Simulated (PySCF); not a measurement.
PySCF input file for AsBFH₃O, SMILES FB([AsH2])O, PBE/def2-TZVPD. The structure is a stationary point at r2SCAN-D4/def2-SVP. The values are those of a single conformer.

```python
import numpy as np
from pyscf import gto, scf, dft, lo
from pyscf.data import radii
from pyscf.prop.polarizability import rks as pol

mol = gto.M(
    atom='''
    B    -0.92491944    0.34215016    0.31533993
    As    0.89194182   -0.36724683   -0.33689037
    H     1.36030946   -0.68216010    1.07395044
    H     1.55762657    1.00377479   -0.34455611
    F    -1.65369575   -0.45013679    1.09624011
    O    -1.49011616    1.50988907   -0.05567600
    H    -0.92322786    2.05889828   -0.60946465
    ''',
    basis='def2-TZVPD',
    charge=0,
    spin=0,
    max_memory=1600,
    verbose=4,
)
mf = dft.RKS(mol, xc='pbe').density_fit(auxbasis='def2-universal-jkfit')
mf.grids.level = 3
mf.conv_tol = 1e-10
mf.max_cycle = 100
mf.kernel()
mf.analyze()

# [left out here: the lines that compute and print the populations, bond orders and multipoles]
```

Program output:

```
PySCF version 2.14.0

[INPUT] verbose = 4
[INPUT] num. atoms = 7
[INPUT] num. electrons = 58
[INPUT] charge = 0
[INPUT] spin (= nelec alpha-beta = 2S) = 0
[INPUT] symmetry False subgroup None
[INPUT] Mole.unit = angstrom
[INPUT] Symbol           X                Y                Z      unit          X                Y                Z       unit  Magmom
[INPUT]  1 B     -0.924919440000   0.342150160000   0.315339930000 AA   -1.747844428886   0.646570095876   0.595906103840 Bohr   0.0
[INPUT]  2 As     0.891941820000  -0.367246830000  -0.336890370000 AA    1.685525758846  -0.693995928815  -0.636630533303 Bohr   0.0
[INPUT]  3 H      1.360309460000  -0.682160100000   1.073950440000 AA    2.570612324055  -1.289095762106   2.029472202956 Bohr   0.0
[INPUT]  4 H      1.557626570000   1.003774790000  -0.344556110000 AA    2.943487621646   1.896859443843  -0.651116682446 Bohr   0.0
[INPUT]  5 F     -1.653695750000  -0.450136790000   1.096240110000 AA   -3.125032060857  -0.850635251691   2.071593574663 Bohr   0.0
[INPUT]  6 O     -1.490116160000   1.509889070000  -0.055676000000 AA   -2.815911436189   2.853276820774  -0.105212391711 Bohr   0.0
[INPUT]  7 H     -0.923227860000   2.058898280000  -0.609464650000 AA   -1.744647805968   3.890753867538  -1.151721271104 Bohr   0.0

nuclear repulsion = 236.264280906019
number of shells = 74
number of NR pGTOs = 304
number of NR cGTOs = 198
basis = def2-TZVPD
ecp = {}


[settings echo left out]
init E= -2436.78334383927
  HOMO = -0.285545715103439  LUMO = -0.0840526205114536  gap/eV = 5.48291
cycle= 1 E= -2437.11001602955  delta_E= -0.327  |g|= 0.975  |ddm|= 2.46
  HOMO = -0.170248606984931  LUMO = -0.0380050243463413  gap/eV = 3.59853
cycle= 2 E= -2436.58428914537  delta_E= 0.526  |g|= 1.93  |ddm|= 1.79
  HOMO = -0.223297513143272  LUMO = -0.0477305870766373  gap/eV = 4.77742
cycle= 3 E= -2437.22912175158  delta_E= -0.645  |g|= 0.278  |ddm|= 1.42
  HOMO = -0.240219537602599  LUMO = -0.0482911205867926  gap/eV = 5.22264
cycle= 4 E= -2437.24225198036  delta_E= -0.0131  |g|= 0.0979  |ddm|= 0.235
  HOMO = -0.242301455512524  LUMO = -0.0491242343058922  gap/eV = 5.25662
cycle= 5 E= -2437.24323088536  delta_E= -0.000979  |g|= 0.0569  |ddm|= 0.0696
  HOMO = -0.240939849088701  LUMO = -0.0483996216141486  gap/eV = 5.23929
cycle= 6 E= -2437.24371257384  delta_E= -0.000482  |g|= 0.0065  |ddm|= 0.0296
  HOMO = -0.240475181859345  LUMO = -0.0482981177763218  gap/eV = 5.22940
cycle= 7 E= -2437.24372228457  delta_E= -9.71e-06  |g|= 0.00226  |ddm|= 0.00785
  HOMO = -0.240481711550802  LUMO = -0.0482748815541145  gap/eV = 5.23021
cycle= 8 E= -2437.2437237939  delta_E= -1.51e-06  |g|= 0.000526  |ddm|= 0.00245
  HOMO = -0.240512683514859  LUMO = -0.0483162009417418  gap/eV = 5.22993
cycle= 9 E= -2437.24372387129  delta_E= -7.74e-08  |g|= 0.000151  |ddm|= 0.000653
  HOMO = -0.240516891208103  LUMO = -0.0483109524419011  gap/eV = 5.23019
cycle= 10 E= -2437.24372387779  delta_E= -6.5e-09  |g|= 4.07e-05  |ddm|= 0.000167
  HOMO = -0.240511705397878  LUMO = -0.0483100065841443  gap/eV = 5.23007
cycle= 11 E= -2437.24372387813  delta_E= -3.39e-10  |g|= 2.46e-05  |ddm|= 6.83e-05
  HOMO = -0.240513190589325  LUMO = -0.0483101750303643  gap/eV = 5.23011
cycle= 12 E= -2437.24372387825  delta_E= -1.23e-10  |g|= 1.91e-06  |ddm|= 2.52e-05
  HOMO = -0.240512848184872  LUMO = -0.0483100922506547  gap/eV = 5.23010
cycle= 13 E= -2437.24372387826  delta_E= -7.73e-12  |g|= 8e-07  |ddm|= 2.88e-06
  HOMO = -0.240513075388511  LUMO = -0.0483101347866653  gap/eV = 5.23011
Extra cycle  E= -2437.24372387827  delta_E= -7.28e-12  |g|= 1.22e-06  |ddm|= 2.33e-06
converged SCF energy = -2437.24372387827
**** SCF Summaries ****
Total Energy =                       -2437.243723878267701
Nuclear Repulsion Energy =             236.264280906019053
One-electron Energy =                -3863.064473726315555
Two-electron Energy =                 1189.556468942029142
Two-electron Coulomb Energy =         1296.317459477607827
DFT Exchange-Correlation Energy =     -106.760990535578671
HOMO-LUMO gap [eV] =                     5.230108410895963
**** MO energy ****
MO #1   energy= -424.118137376302  occ= 2
MO #2   energy= -53.1960223098981  occ= 2
MO #3   energy= -47.5781513798194  occ= 2
MO #4   energy= -47.5776951788605  occ= 2
MO #5   energy= -47.5766026429059  occ= 2
MO #6   energy= -24.2669608816924  occ= 2
MO #7   energy= -18.7936549092941  occ= 2
MO #8   energy= -6.72801580901324  occ= 2
MO #9   energy= -6.58959283421139  occ= 2
MO #10  energy= -4.83225707938322  occ= 2
MO #11  energy= -4.83067582588104  occ= 2
MO #12  energy= -4.8271629596438   occ= 2
MO #13  energy= -1.50595984517884  occ= 2
MO #14  energy= -1.50531575099469  occ= 2
MO #15  energy= -1.50269209452622  occ= 2
MO #16  energy= -1.50171576351198  occ= 2
MO #17  energy= -1.50048417290724  occ= 2
MO #18  energy= -1.11548758591057  occ= 2
MO #19  energy= -0.968152339408768 occ= 2
MO #20  energy= -0.587191527732567 occ= 2
MO #21  energy= -0.543361526820166 occ= 2
[...]
pop of  0 B 3dxy          0.00299
pop of  0 B 3dyz          0.00296
pop of  0 B 3dz^2         0.00372
pop of  0 B 3dxz          0.00237
pop of  0 B 3dx2-y2       0.00435
pop of  0 B 4dxy          0.00079
pop of  0 B 4dyz          0.00040
pop of  0 B 4dz^2         0.00047
pop of  0 B 4dxz          0.00060
pop of  0 B 4dx2-y2       0.00098
pop of  0 B 5dxy          0.00053
pop of  0 B 5dyz          0.00074
pop of  0 B 5dz^2         0.00043
pop of  0 B 5dxz          0.00053
pop of  0 B 5dx2-y2       0.00147
pop of  0 B 4f-3          0.00047
pop of  0 B 4f-2          0.00053
pop of  0 B 4f-1          0.00045
pop of  0 B 4f+0          0.00051
pop of  0 B 4f+1          0.00036
pop of  0 B 4f+2          0.00059
pop of  0 B 4f+3          0.00025
pop of  1 As 1s           1.99997
pop of  1 As 2s           1.99962
pop of  1 As 3s           1.99871
pop of  1 As 4s           1.60173
pop of  1 As 5s           0.00252
pop of  1 As 6s           0.00113
pop of  1 As 7s           0.00064
pop of  1 As 2px          1.99997
pop of  1 As 2py          1.99997
pop of  1 As 2pz          1.99997
pop of  1 As 3px          1.99976
pop of  1 As 3py          1.99976
pop of  1 As 3pz          1.99977
pop of  1 As 4px          1.02891
pop of  1 As 4py          1.14073
pop of  1 As 4pz          1.21863
pop of  1 As 5px          0.00690
pop of  1 As 5py          0.00526
pop of  1 As 5pz          0.00490
pop of  1 As 6px          0.00271
pop of  1 As 6py          0.00187
pop of  1 As 6pz          0.00152
pop of  1 As 3dxy         1.99943
pop of  1 As 3dyz         1.99952
pop of  1 As 3dz^2        1.99941
pop of  1 As 3dxz         1.99947
pop of  1 As 3dx2-y2      1.99946
pop of  1 As 4dxy         0.00337
pop of  1 As 4dyz         0.00280
pop of  1 As 4dz^2        0.00565
pop of  1 As 4dxz         0.00233
pop of  1 As 4dx2-y2      0.00307
pop of  1 As 5dxy         0.00084
pop of  1 As 5dyz         0.00033
pop of  1 As 5dz^2        0.00040
pop of  1 As 5dxz         0.00062
pop of  1 As 5dx2-y2      0.00037
pop of  1 As 6dxy         0.00026
pop of  1 As 6dyz         0.00008
pop of  1 As 6dz^2        0.00013
pop of  1 As 6dxz         0.00021
pop of  1 As 6dx2-y2      0.00025
pop of  1 As 7dxy         0.00016
pop of  1 As 7dyz         0.00004
pop of  1 As 7dz^2        0.00008
pop of  1 As 7dxz         0.00010
pop of  1 As 7dx2-y2      0.00016
pop of  1 As 4f-3         0.00010
pop of  1 As 4f-2         0.00013
pop of  1 As 4f-1         0.00043
pop of  1 As 4f+0         0.00005
pop of  1 As 4f+1         0.00015
pop of  1 As 4f+2         0.00013
pop of  1 As 4f+3         0.00035
pop of  2 H 1s            0.96446
pop of  2 H 2s            0.00437
pop of  2 H 3s            0.00075
pop of  2 H 2px           0.00044
pop of  2 H 2py           0.00052
pop of  2 H 2pz           0.00204
pop of  2 H 3px           0.00059
pop of  2 H 3py           0.00032
pop of  2 H 3pz           0.00085
pop of  3 H 1s            0.98802
pop of  3 H 2s            0.00346
pop of  3 H 3s            0.00076
pop of  3 H 2px           0.00096
pop of  3 H 2py           0.00165
pop of  3 H 2pz           0.00041
pop of  3 H 3px           0.00030
pop of  3 H 3py           0.00100
pop of  3 H 3pz           0.00034
pop of  4 F 1s            1.99995
pop of  4 F 2s            1.77402
pop of  4 F 3s            0.00333
pop of  4 F 4s            0.00097
pop of  4 F 5s            0.00045
pop of  4 F 6s            0.00025
pop of  4 F 2px           1.84023
pop of  4 F 2py           1.83714
pop of  4 F 2pz           1.79512
pop of  4 F 3px           0.00386
pop of  4 F 3py           0.00313
pop of  4 F 3pz           0.00120
pop of  4 F 4px           0.00031
pop of  4 F 4py           0.00072
pop of  4 F 4pz           0.00045
pop of  4 F 5px           0.00036
pop of  4 F 5py           0.00037
pop of  4 F 5pz           0.00041
pop of  4 F 3dxy          0.00205
pop of  4 F 3dyz          0.00224
pop of  4 F 3dz^2         0.00107
pop of  4 F 3dxz          0.00195
pop of  4 F 3dx2-y2       0.00083
pop of  4 F 4dxy          0.00056
pop of  4 F 4dyz          0.00068
pop of  4 F 4dz^2         0.00012
pop of  4 F 4dxz          0.00066
pop of  4 F 4dx2-y2       0.00013
pop of  4 F 5dxy          0.00016
pop of  4 F 5dyz          0.00016
pop of  4 F 5dz^2         0.00008
pop of  4 F 5dxz          0.00016
pop of  4 F 5dx2-y2       0.00014
pop of  4 F 4f-3          0.00004
pop of  4 F 4f-2          0.00015
pop of  4 F 4f-1          0.00005
pop of  4 F 4f+0          0.00004
pop of  4 F 4f+1          0.00004
pop of  4 F 4f+2          0.00003
pop of  4 F 4f+3          0.00006
pop of  5 O 1s            1.99993
pop of  5 O 2s            1.57004
pop of  5 O 3s            0.00338
pop of  5 O 4s            0.00124
pop of  5 O 5s            0.00050
pop of  5 O 6s            0.00028
pop of  5 O 2px           1.71088
pop of  5 O 2py           1.52284
pop of  5 O 2pz           1.62869
pop of  5 O 3px           0.00372
pop of  5 O 3py           0.00339
pop of  5 O 3pz           0.00309
pop of  5 O 4px           0.00051
pop of  5 O 4py           0.00054
pop of  5 O 4pz           0.00062
pop of  5 O 5px           0.00040
pop of  5 O 5py           0.00060
pop of  5 O 5pz           0.00034
pop of  5 O 3dxy          0.00333
pop of  5 O 3dyz          0.00152
pop of  5 O 3dz^2         0.00169
pop of  5 O 3dxz          0.00359
pop of  5 O 3dx2-y2       0.00228
pop of  5 O 4dxy          0.00063
pop of  5 O 4dyz          0.00043
pop of  5 O 4dz^2         0.00064
pop of  5 O 4dxz          0.00048
pop of  5 O 4dx2-y2       0.00037
pop of  5 O 5dxy          0.00039
pop of  5 O 5dyz          0.00053
pop of  5 O 5dz^2         0.00038
pop of  5 O 5dxz          0.00018
pop of  5 O 5dx2-y2       0.00018
pop of  5 O 4f-3          0.00008
pop of  5 O 4f-2          0.00044
pop of  5 O 4f-1          0.00022
pop of  5 O 4f+0          0.00016
pop of  5 O 4f+1          0.00003
pop of  5 O 4f+2          0.00015
pop of  5 O 4f+3          0.00025
pop of  6 H 1s            0.61759
pop of  6 H 2s            0.00619
pop of  6 H 3s            0.00600
pop of  6 H 2px           0.00183
pop of  6 H 2py           0.00159
pop of  6 H 2pz           0.00177
pop of  6 H 3px           0.00080
pop of  6 H 3py           0.00065
pop of  6 H 3pz           0.00052
 [note: PySCF takes these on meta-Lowdin orbitals]
 ** Mulliken atomic charges  **
charge of    0B =      0.38556
charge of    1As =     -0.03481
charge of    2H =      0.02566
charge of    3H =      0.00312
charge of    4F =     -0.27366
charge of    5O =     -0.46893
charge of    6H =      0.36307
Dipole moment(X, Y, Z, Debye):  1.20488,  1.33908, -0.92767
Mulliken charges [ 0.4349 -0.4013  0.1644  0.1294 -0.2149 -0.3769  0.2643] spin [0. 0. 0. 0. 0. 0. 0.]
lowdin charges [-1.0001  0.9285 -0.1498 -0.1607  0.1573  0.1397  0.0851] spin [0. 0. 0. 0. 0. 0. 0.]
meta_lowdin charges [ 0.3856 -0.0348  0.0257  0.0031 -0.2737 -0.4689  0.3631] spin [0. 0. 0. 0. 0. 0. 0.]
IAO charges [ 0.414   0.0221  0.0056 -0.019  -0.298  -0.5094  0.3847] spin [0. 0. 0. 0. 0. 0. 0.]
bond order B1-As2: Mayer 0.857, Wiberg (Lowdin) 1.295
bond order B1-H3: Mayer 0.040, Wiberg (Lowdin) 0.243
bond order As2-H3: Mayer 0.916, Wiberg (Lowdin) 1.079
bond order B1-H4: Mayer 0.013, Wiberg (Lowdin) 0.234
bond order As2-H4: Mayer 0.934, Wiberg (Lowdin) 1.087
bond order H3-H4: Mayer 0.014, Wiberg (Lowdin) 0.150
bond order B1-F5: Mayer 1.169, Wiberg (Lowdin) 2.173
bond order As2-F5: Mayer 0.021, Wiberg (Lowdin) 0.238
bond order B1-O6: Mayer 1.312, Wiberg (Lowdin) 2.052
bond order As2-O6: Mayer 0.067, Wiberg (Lowdin) 0.249
bond order F5-O6: Mayer 0.008, Wiberg (Lowdin) 0.393
bond order B1-H7: Mayer 0.043, Wiberg (Lowdin) 0.228
bond order O6-H7: Mayer 0.899, Wiberg (Lowdin) 1.097
dipole / D [ 1.2049  1.3391 -0.9277] traceless quadrupole (Buckingham) / D A [[-5.0698  1.4385  3.8636]
 [ 1.4385  4.4623 -3.481 ]
 [ 3.8636 -3.481   0.6075]]
ESP charges [ 0.394  -0.1553  0.0464  0.0116 -0.1752 -0.5195  0.398 ]
Isotropic polarizability 54.5495853301
Polarizability anisotropy 8.95724428364
 [note: in bohr^3; PySCF takes this from the diagonal elements only, so it depends on the axes. The off-diagonal elements (xy -5.62, xz -3.81, yz -1.03) make the true, rotation-invariant anisotropy much larger]
```

The run converged.
